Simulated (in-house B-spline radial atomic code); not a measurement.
**Ionising the mendelevium ion Md⁺ with different functionals**

Computed with a B-spline radial code for spherical atoms: four-component Dirac-Coulomb Hamiltonian, Fermi nucleus of rms radius 5.89206 fm, spin-restricted, spherical fractional occupations for the functionals. The ionisation energy is the difference of two self-consistent energies, [Rn] 5f13 7s1 → [Rn] 5f13, without Breit or QED terms; ε is the level of the shell that loses the electron (mean over j).

Hybrids are left out here: with spherical fractional occupations of an open shell their exact exchange keeps a self-interaction that integer-occupation calculations don't have.

| method | rung | ΔSCF (eV) | -ε(7s) (eV) |
| --- | --- | --- | --- |
| LDA VWN5 | LDA | 13.04 | 9.99 |
| relativistic LDA | LDA | 12.98 | 9.95 |
| LDA PW92 | LDA | 13.04 | 9.99 |
| LDA exchange-only | LDA | 12.09 | 9.04 |
| PBE | GGA | ? | ? |
| PBEsol | GGA | 12.68 | 9.66 |
| BLYP | GGA | 12.92 | 9.75 |
| RPBE | GGA | 12.69 | 9.51 |
| PW91 | GGA | 12.82 | 9.70 |
| BP86 | GGA | 12.81 | 9.86 |
| AM05 | GGA | ? | ? |
| OLYP | GGA | 12.59 | 9.27 |

(1) What does PBE give?

(2) What does AM05 give?

(3) How do they compare with the NIST value?

Results:

(1) ΔSCF 12.77 eV, and -ε(7s) = 9.67 eV.

(2) ΔSCF 12.64 eV, and -ε(7s) = 9.63 eV.

(3) NIST lists 12.4 eV ± 0.4 (semi-empirical, ground level to ground level). Errors run from -0.31 to +0.64 eV; all lie within about twice that uncertainty, so the table can't rank the methods.

Run times: 12 timed runs behind this needed 2.5 to 2.8 s of wall time each (median 2.7 s), on one thread (processor not recorded).
